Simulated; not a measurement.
The gradient vanishes at this geometry of TeH2.

```xyz
3

Te     0.0000     0.0000     0.0000
H      0.0000     0.0000     1.5964
H      0.0000     0.0000    -1.5964
```
Charge 0, spin multiplicity 1.

Q: Is this stationary point a minimum or a saddle point for frozen-core CCSD(T)/def2-TZVP with def2 ECPs, restricted? Give the evidence from the Hessian.

A: Saddle of order 2, 2198i, 2198i cm⁻¹. Harmonic wavenumbers (cm⁻¹): 2198i, 2198i, 2265, 2428. The lowest imaginary mode moves mainly H2, H3. Stepping along it and relaxing lowers the energy by 79.2 kcal/mol: the bonds are kept, in a shape that is bent, 90° (that point against this one: H–Te 1.65 against 1.60 Å; sorted bond angles differing by up to 90°), and the point group is then C2v (minimum). Frozen orbitals beyond the core potentials: 4. At the first point: The log notes that the restricted HF determinant, a minimum among restricted ones, is lowered by spin polarisation, as is common in HF with low-lying triplets, stretched bonds or diradicals.
